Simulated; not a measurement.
The numbers below are computed, except where a source is named.
Rb IV, configuration [Ar] 3d10 4s2 4p3 5p1 (not the ground configuration). Level of theory: scalar-relativistic Kohn-Sham, LDA (Slater exchange, Perdew-Wang correlation), spin-polarised, spherical densities, point nucleus; open shells are filled with parallel spins first (spin-orbit coupling, left out, can overturn this in heavy ions) (a radial shooting solver on a logarithmic mesh with Libxc functionals).

Normalised radial functions P(r) = r R(r), r in bohr:

| r | 3d up | 4d up |
|---|---|---|
| 0.001572 | 0.0000 | 0.0000 |
| 0.002402 | 0.0000 | 0.0000 |
| 0.0037 | 0.0001 | 0.0000 |
| 0.005699 | 0.0002 | 0.0001 |
| 0.008708 | 0.0006 | 0.0002 |
| 0.01341 | 0.0020 | 0.0006 |
| 0.0205 | 0.0065 | 0.0020 |
| 0.03157 | 0.0206 | 0.0062 |
| 0.04824 | 0.0601 | 0.0182 |
| 0.07431 | 0.1636 | 0.0496 |
| 0.1145 | 0.3911 | 0.1177 |
| 0.1749 | 0.7709 | 0.2281 |
| 0.2694 | 1.2071 | 0.3391 |
| 0.4117 | 1.3776 | 0.3221 |
| 0.6341 | 1.0752 | 0.0609 |
| 0.969 | 0.5340 | -0.3795 |
| 1.493 | 0.1395 | -0.7310 |
| 2.299 | 0.0141 | -0.6561 |
| 3.513 | 0.0004 | -0.2932 |
| 5.411 | 0.0000 | -0.0475 |
| 8.269 | 0.0000 | -0.0017 |

3d up: eigenvalue -147.97 eV, 0 radial nodes, <r> = 0.524 bohr, 90 % of the charge inside 0.854 bohr. 4d up (empty): eigenvalue -29.025 eV, 1 radial node at r = 0.677 bohr, <r> = 2.04 bohr, 90 % of the charge inside 3.09 bohr.

The calculation behind this took 0.2 s of wall time on one thread of Arm Neoverse V2. The host was shared, so the time is rough.
